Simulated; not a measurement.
Initial-state core-level shifts of neutral americium when its valence configuration changes from [Rn] 5f7 7s2. Method: Dirac Kohn-Sham, PBEsol, spin-unpolarised, spherical densities, point nucleus; open shells fill j = l - 1/2 first; computed with a radial shooting solver on a logarithmic mesh with Libxc functionals. Shifts are changes of the shell-averaged eigenvalues in eV (positive: less bound).

valence               3s       3p       5p       6s
5f7 7s1 7p1       -1.112   -1.112   -1.121   -1.180
5f7 7s1.5 7p0.5   -0.569   -0.569   -0.574   -0.604
5f5 6d2 7s2       -9.759   -9.753   -9.305   -5.986
5f7 6d1 7s1       +0.541   +0.541   +0.564   +0.668
5f6 6d1 7s2       -4.483   -4.482   -4.355   -2.955
5f5 7s2 7p2      -14.762  -14.755  -14.294  -10.977
5f4 6d3 7s2      -15.459  -15.447  -14.534   -8.984
5f6 7s2 7p1       -6.744   -6.742   -6.631   -5.310

Run times: 9 timed runs behind this took 0.29 to 0.37 s of wall time each (median 0.31 s), on one thread (processor not recorded).
